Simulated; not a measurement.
Reactions of C₂H₆BNSe (`CBNC=[Se]`).

Isolated molecules relaxed with PBE0-D4/def2-TZVP; ΔE leaves out vibrations. CCSD(T)/CBS is the MP2 limit (def2-TZVPP, def2-QZVPP) plus CCSD(T) − MP2 in def2-TZVPP, frozen cores. This one scheme is used for every species, atoms too. DFT in def2-TZVPP. No spin–orbit coupling; open shells (•) take unrestricted orbitals. Spin–orbit coupling would lower the free atoms: a little for B, C; clearly for Se. Bonds to Se are less sure, by a few kJ/mol each and by 10 to 20 or more in all where they break to atoms, as the def2 sets lack core-valence functions. Scalar relativity is left out up to krypton. Each species was taken in one conformer, which may not be the lowest.

```json
{"reaction": "`CBNC=[Se]` + H–F → `FC=[Se]` + `CBN`", "ωB97X-V (kcal/mol)": "12.2", "r2SCAN-D4 (kcal/mol)": "12.8", "CCSD(T)/CBS(def2) (kcal/mol)": "15.2"}
{"reaction": "`CBNC=[Se]` + `O[SiH](O)F` → `CBO[SiH](O)F` + `NC=[Se]`", "ωB97X-V (kcal/mol)": "-6.0", "r2SCAN-D4 (kcal/mol)": "-5.6", "CCSD(T)/CBS(def2) (kcal/mol)": "-4.0"}
{"reaction": "`CBNC=[Se]` → B• + 2 C• + 6 H• + N• + Se•", "ωB97X-V (kcal/mol)": "1003.0", "r2SCAN-D4 (kcal/mol)": "1007.9", "CCSD(T)/CBS(def2) (kcal/mol)": "999.8"}
{"reaction": "`CBNC=[Se]` + `NCS` → `CBSCN` + `NC=[Se]`", "ωB97X-V (kcal/mol)": "-0.1", "r2SCAN-D4 (kcal/mol)": "-2.4", "CCSD(T)/CBS(def2) (kcal/mol)": "1.3"}
{"reaction": "`CBNC=[Se]` + `FCS` → `CBSCF` + `NC=[Se]`", "ωB97X-V (kcal/mol)": "4.2", "r2SCAN-D4 (kcal/mol)": "3.1", "CCSD(T)/CBS(def2) (kcal/mol)": "5.5"}
{"reaction": "`CBNC=[Se]` + H₂S → `SC=[Se]` + `CBN`", "ωB97X-V (kcal/mol)": "3.1", "r2SCAN-D4 (kcal/mol)": "1.1", "CCSD(T)/CBS(def2) (kcal/mol)": "1.8"}
{"reaction": "`CBNC=[Se]` + `CB[SiH3]` → `CB[SiH2]BC` + `NC=[Se]`", "ωB97X-V (kcal/mol)": "30.8", "r2SCAN-D4 (kcal/mol)": "29.5", "CCSD(T)/CBS(def2) (kcal/mol)": "32.2"}
{"reaction": "`CBNC=[Se]` + H₂O → `CBO` + `NC=[Se]`", "ωB97X-V (kcal/mol)": "-8.2", "r2SCAN-D4 (kcal/mol)": "-8.2", "CCSD(T)/CBS(def2) (kcal/mol)": "-5.1"}
```

Largest T1 diagnostic: 0.017, for `CBNC=[Se]`.

Wall times of runs on species here (2 to 15 atoms): PBE0-D4/def2-TZVPP single point (17 runs), 0.15 to 3.1 s each on 2 to 4 threads; CCSD(T)/def2-QZVPP single point (4 runs), 0.75 to 8 s each on 2 threads, plus one NVIDIA H100 GPU for one of the runs; PBE0-D4/def2-TZVP relaxation (17 runs), 0.6 to 58 s each on 2 to 4 threads; PBE0-D4/def2-TZVP vibrational analysis (13 runs), 0.8 s to 7.5 min each on 2 to 4 threads. They ran on various AMD EPYC and Arm Neoverse processors (where recorded). Some hosts and some GPUs were shared, so the times are rough. The program was a development build.
